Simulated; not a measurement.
Results of a calculation; reference values are marked as such.
Cm3+, configuration [Xe] 4f14 5d10 5f7 6s1.75 6p6 6d0.25 (fractional occupations, a model configuration). Code: a radial shooting solver on a logarithmic mesh with Libxc functionals. Model: Dirac Kohn-Sham, AM05, spin-unpolarised, spherical densities, finite nucleus; open shells fill j = l - 1/2 first; Fermi nuclear charge, rms radius 5.8153 fm.

Normalised radial functions P(r) = r R(r) (large component), r in bohr:

| r | 6p3/2 | 5f7/2 | 6d3/2 |
|---|---|---|---|
| 0.0008222 | 0.0010 | 0.0000 | 0.0000 |
| 0.001114 | 0.0018 | 0.0000 | 0.0000 |
| 0.001522 | 0.0031 | 0.0000 | 0.0001 |
| 0.002063 | 0.0054 | 0.0000 | 0.0001 |
| 0.002796 | 0.0091 | 0.0000 | 0.0003 |
| 0.00379 | 0.0153 | 0.0000 | 0.0006 |
| 0.005136 | 0.0253 | 0.0000 | 0.0011 |
| 0.007016 | 0.0413 | 0.0000 | 0.0023 |
| 0.009509 | 0.0643 | 0.0001 | 0.0047 |
| 0.01289 | 0.0951 | 0.0004 | 0.0095 |
| 0.01747 | 0.1312 | 0.0011 | 0.0186 |
| 0.02367 | 0.1624 | 0.0032 | 0.0351 |
| 0.03234 | 0.1678 | 0.0091 | 0.0632 |
| 0.04383 | 0.1180 | 0.0236 | 0.1023 |
| 0.0594 | -0.0027 | 0.0567 | 0.1441 |
| 0.0805 | -0.1582 | 0.1235 | 0.1623 |
| 0.1091 | -0.2332 | 0.2362 | 0.1156 |
| 0.149 | -0.0942 | 0.3856 | -0.0220 |
| 0.202 | 0.1971 | 0.4917 | -0.1809 |
| 0.2738 | 0.3201 | 0.4344 | -0.2129 |
| 0.371 | 0.0238 | 0.1264 | -0.0205 |
| 0.5028 | -0.4108 | -0.3647 | 0.2621 |
| 0.6815 | -0.3843 | -0.8056 | 0.3323 |
| 0.931 | 0.2230 | -0.9732 | 0.0374 |
| 1.262 | 0.7966 | -0.8443 | -0.4085 |
| 1.71 | 0.8791 | -0.5753 | -0.7072 |
| 2.318 | 0.5617 | -0.3098 | -0.7080 |
| 3.141 | 0.2158 | -0.1253 | -0.4775 |
| 4.291 | 0.0437 | -0.0332 | -0.2058 |
| 5.815 | 0.0043 | -0.0052 | -0.0526 |
| 7.881 | 0.0001 | -0.0004 | -0.0066 |

6p3/2: eigenvalue -47.182 eV, 4 radial nodes at r = 0.0591, 0.165, 0.377, 0.844 bohr, <r> = 1.71 bohr, 90 % of the charge inside 2.45 bohr. 5f7/2: eigenvalue -30.415 eV, 1 radial node at r = 0.404 bohr, <r> = 1.22 bohr, 90 % of the charge inside 1.93 bohr. 6d3/2: eigenvalue -23.930 eV, 3 radial nodes at r = 0.143, 0.379, 0.956 bohr, <r> = 2.33 bohr, 90 % of the charge inside 3.43 bohr.

Time and hardware: the calculation behind this took 0.18 s of wall time on one thread (processor not recorded).
